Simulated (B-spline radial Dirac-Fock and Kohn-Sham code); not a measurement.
Energy-loss ionisation edge O3 (5p3/2) of Np

System: atomic neptunium, [Rn] 5f4 6d1 7s2. Calculated with an atomic code on a B-spline grid, using the first Born approximation with generalised oscillator strengths from a Dirac-Hartree-Slater potential (longitudinal and transverse terms; continuum final states only, so no white lines or fine structure). The edge is taken at 206.0 eV (tabulated value).

The run's input, task.json:

```json
{"items": [{
  "Z": 93,
  "q": 0,
  "cfg": [[1, 0, 2], [2, 0, 2], [2, 1, 6], [3, 0, 2], [3, 1, 6], [3, 2, 10], [4, 0, 2], [4, 1, 6], [4, 2, 10], [4, 3, 14], [5, 0, 2], [5, 1, 6], [5, 2, 10], [5, 3, 4], [6, 0, 2], [6, 1, 6], [6, 2, 1], [7, 0, 2]],
  "A": 237,
  "rrms": 5.7436,
  "do": "eels",
  "beams": [[60, 5], [80, 5], [80, 10], [80, 20], [80, 50], [80, 100], [100, 5], [100, 10], [100, 20], [120, 50], [120, 100], [200, 50], [300, 20], [300, 50]],
  "edges": {"O3": 206.0}
}]}
```

Command: `python xray2_run.py task.json out`

Partial cross sections σ(β, Δ) in barn, integrated over a window Δ above the edge and up to the collection semi-angle β, for parallel illumination:

| E₀ (kV) | β (mrad) | Δ = 25 eV | Δ = 50 eV | Δ = 100 eV | Δ = 200 eV | Δ = 300 eV |
| --- | --- | --- | --- | --- | --- | --- |
| 60 | 5 | 933 | 1580 | 2390 | 3170 | 3520 |
| 80 | 5 | 919 | 1560 | 2380 | 3210 | 3600 |
| 80 | 10 | 1490 | 2550 | 3920 | 5350 | 6080 |
| 80 | 20 | ? | ? | ? | ? | ? |
| 80 | 50 | 4180 | 7540 | 12500 | 17400 | 19500 |
| 80 | 100 | 4480 | 8220 | 14100 | 21000 | 24400 |
| 100 | 5 | 898 | 1530 | 2350 | 3190 | 3600 |
| 100 | 10 | 1410 | 2420 | 3720 | 5100 | 5800 |
| 100 | 20 | 2270 | 3900 | 5990 | 8060 | 9110 |
| 120 | 50 | 3290 | 5980 | 10100 | 14500 | 16500 |
| 120 | 100 | 3380 | 6190 | 10600 | 15800 | 18500 |
| 200 | 50 | 2470 | 4520 | 7710 | 11400 | 13200 |
| 300 | 20 | 1820 | 3240 | 5250 | 7220 | 8110 |
| 300 | 50 | 2040 | 3740 | 6390 | 9500 | 11100 |

Question: Give the row for 80 kV and 20 mrad.

Answer: 2410 b for 25 eV, 4130 b for 50 eV, 6320 b for 100 eV, 8520 b for 200 eV, 9640 b for 300 eV.
